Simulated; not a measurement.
PBE exchange is replaced step by step with exact exchange (0 % is PBE, 25 % PBE0; no dispersion term), basis def2-SVP. System: Mn(S2COMe)3 (C₆H₉MnO₃S₆). The state is a quintet with charge 0. Geometry: r2SCAN-D4/def2-SVP, each spin state at its own.

Left out: 50 %, where a state is spin-contaminated, unstable or flagged.

Geometry of the quintet:

```xyz
25

Mn    0.341    0.109   -0.407
S     2.622    0.027    0.275
C     2.100    0.767    1.737
O     3.069    0.999    2.612
C     2.748    1.616    3.860
S     0.479    1.159    2.010
H     3.699    1.699    4.399
H     2.306    2.610    3.693
H     2.032    0.996    4.422
S     0.578   -1.548   -2.378
C     0.077   -2.612   -1.169
O    -0.036   -3.894   -1.483
C    -0.438   -4.837   -0.488
S    -0.269   -2.052    0.425
H    -0.450   -5.810   -0.994
H     0.281   -4.848    0.346
H    -1.439   -4.590   -0.104
S     0.604    2.139   -1.636
C    -1.098    2.089   -1.712
O    -1.705    3.043   -2.388
C    -3.134    3.024   -2.498
S    -1.919    0.818   -0.927
H    -3.391    3.902   -3.100
H    -3.465    2.101   -2.996
H    -3.593    3.090   -1.500
```

At PBE with 10 % exact exchange/def2-SVP, PBE with 15 % exact exchange/def2-SVP, PBE with 35 % exact exchange/def2-SVP the charge 0 quintet is spin-contaminated (final ⟨S²⟩ up to 6.25, 6.00 for a pure state).

HOMO and LUMO are taken over both spins.

```tsv
exact exchange (%)	HOMO (eV)	LUMO (eV)	gap (eV)	⟨S²⟩	triplet − quintet (kJ/mol)
5	-4.42	-3.68	0.74	6.104	24.9
10	-4.77	-3.67	1.10	6.124	36.5
35	-6.25	-3.60	2.65	6.251	91.2
```

Problem. Estimate the row for 15 %.

Solution. 
```csv
exact exchange (%),HOMO (eV),LUMO (eV),gap (eV),⟨S²⟩,triplet − quintet (kJ/mol)
15,-5.09,-3.66,1.44,6.146,47.8
```

Timing: 8 timed runs behind this (inputs of 25 atoms) took 4.5 to 14 s of wall time each (median 5.8 s), on one NVIDIA H100 GPU, with 2 threads of AMD EPYC 7R13. Launch command: `dft run in.yaml --threads 2 --pin off --events-out ev --progress --plain --max-ram 22528MiB --backend cuda --devices 0, --max-vram 18GiB`. The hosts and some GPUs were shared with other jobs. The program was a development build.
